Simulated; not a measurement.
Calculated with an electronic-structure code (gas phase, PBE0-D4/def2-TZVP geometries, no zero-point term in ΔE). CCSD(T)/CBS is the MP2 limit (def2-TZVPP, def2-QZVPP) plus CCSD(T) − MP2 in def2-TZVPP, frozen cores. DFT in def2-TZVPP. Elements past krypton have def2 core potentials. For Sn outer-core shells are correlated without core-valence functions, which leaves a few kJ/mol of doubt a bond. One conformer a species, not always the lowest.

Reaction (redistribution): `C[S][SnH2][S]C` + `CO[SiH2][SiH2]N` → `C[O][SnH2][S]C` + `CS[SiH2][SiH2]N`

`C[S][SnH2][S]C`:

Cartesian coordinates in Å:
```
C 1.101 1.738 0.608
S 0.210 1.675 -0.975
Sn 0.541 -0.630 -1.552
S -1.391 -1.890 -0.912
C -1.673 -1.174 0.732
H 0.587 1.169 1.383
H 1.127 2.787 0.905
H 2.125 1.379 0.506
H 0.720 -0.812 -3.235
H 1.915 -1.122 -0.655
H -0.888 -1.458 1.434
H -2.622 -1.575 1.088
H -1.751 -0.087 0.673
```

`CO[SiH2][SiH2]N`:

```xyz
14

C    -1.924   -0.502   -0.867
O    -1.074   -1.521   -0.389
Si    0.054   -1.253    0.782
Si    1.668    0.332    0.148
N     0.895    1.872   -0.021
H    -2.514   -0.909   -1.690
H    -2.612   -0.160   -0.084
H    -1.356    0.361   -1.232
H     0.684   -2.570    1.054
H    -0.611   -0.775    2.037
H     2.789    0.280    1.142
H     2.264   -0.001   -1.176
H     1.407    2.631   -0.445
H     0.331    2.216    0.740
```

`C[O][SnH2][S]C`:

```xyz
13

C     0.910   -1.854   -1.004
O     0.191   -0.652   -1.090
Sn   -1.357   -0.349    0.090
S    -1.447    2.013    0.300
C     0.260    2.302    0.860
H     0.375   -2.693   -1.469
H     1.858   -1.728   -1.536
H     1.146   -2.139    0.032
H    -0.943   -1.142    1.552
H    -2.787   -0.917   -0.644
H     0.975    1.886    0.153
H     0.428    1.889    1.855
H     0.390    3.384    0.903
```

`CS[SiH2][SiH2]N`:

Cartesian coordinates in Å:
```
C -1.426 -1.152 1.226
S -1.143 0.609 1.565
Si 0.934 0.739 1.058
Si 1.151 0.170 -1.206
N -0.220 0.889 -1.945
H -2.476 -1.350 1.444
H -1.233 -1.392 0.180
H -0.808 -1.778 1.869
H 1.746 -0.145 1.943
H 1.299 2.156 1.321
H 2.411 0.700 -1.799
H 1.234 -1.319 -1.341
H -1.042 1.064 -1.389
H -0.427 0.808 -2.926
```

Question: Is it downhill or uphill in electronic energy at CCSD(T)/CBS, and by how much? (Estimate.)

Answer: the program gave: Uphill: ΔE = +14.8 kcal/mol.

Question: What do these levels give: r2SCAN-D4, ωB97M-V, PBE, PBE0, HF/def2-TZVPP, CCSD(T)/def2-TZVPP? (Estimate.)

Answer: the program gave: r2SCAN-D4 14.2, ωB97M-V 15.0, PBE 13.4, PBE0 14.6, HF/def2-TZVPP 18.1, CCSD(T)/def2-TZVPP 15.2 kcal/mol.

Largest T1 diagnostic among the species: 0.013.

In def2-TZVPP, CCSD(T) changes the Hartree–Fock value by −2.9 kcal/mol (the triples alone add −0.6 kcal/mol) and MP2 changes it by −2.8 kcal/mol. From PBE to PBE0 (25 % exact exchange), in def2-TZVPP and without D4, ΔE moves by +1.1 kcal/mol.

Wall times of runs on species here (13 to 14 atoms): PBE0-D4/def2-TZVPP single point (4 runs), 2 to 5.5 s each on 2 to 4 threads, plus one NVIDIA H100 GPU for 3 of the runs; r2SCAN-D4/def2-TZVPP single point (4 runs), 2.3 to 5 s each on 2 to 4 threads, plus one NVIDIA H100 GPU for 3 of the runs; wB97M-V/def2-TZVPP single point (4 runs), 3.5 to 9.5 s each on 2 to 4 threads, plus one NVIDIA H100 GPU for 3 of the runs; CCSD(T)/def2-TZVPP single point (4 runs), 4.5 s to 6.6 min each on 2 to 4 threads, plus one NVIDIA H100 GPU for 3 of the runs; MP2/def2-QZVPP single point (4 runs), 3.7 to 26 s each on 2 to 4 threads, plus one NVIDIA H100 GPU for 3 of the runs; PBE0-D4/def2-TZVP relaxation (4 runs), 39 to 92 s each on 2 to 4 threads, plus one NVIDIA H100 GPU for 3 of the runs. They ran on AMD EPYC 7R13 or Intel Xeon Platinum 8488C. The hosts and some GPUs were shared with other jobs. The program was a development build.
